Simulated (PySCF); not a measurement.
PySCF was given this input:
```python
from pyscf import gto, scf, dft

mol = gto.M(
    atom='''
C    -0.00000000   -0.00000000   -1.50332834
Br    0.00000000    0.00000000    0.25771343
''',
    basis='cc-pvdz',
    spin=1,
    verbose=4,
)

mf = dft.ROKS(mol)
mf.xc = 'b3lyp'
mf.kernel()
```

Q: Predict the number of basis functions from B3LYP/cc-pVDZ run with PySCF.

A: 41

Q: Predict the dipole moment from B3LYP/cc-pVDZ.

A: 1.82 D

Q: Estimate the nuclear repulsion energy that B3LYP/cc-pVDZ returns for this input.

A: 63.1031 Eh

The dipole moment belongs to the state on which the SCF converged, which isn't shown to be the lowest. The number of basis functions follows from the atoms and the basis set alone, and the nuclear repulsion energy from the nuclear charges and the geometry.
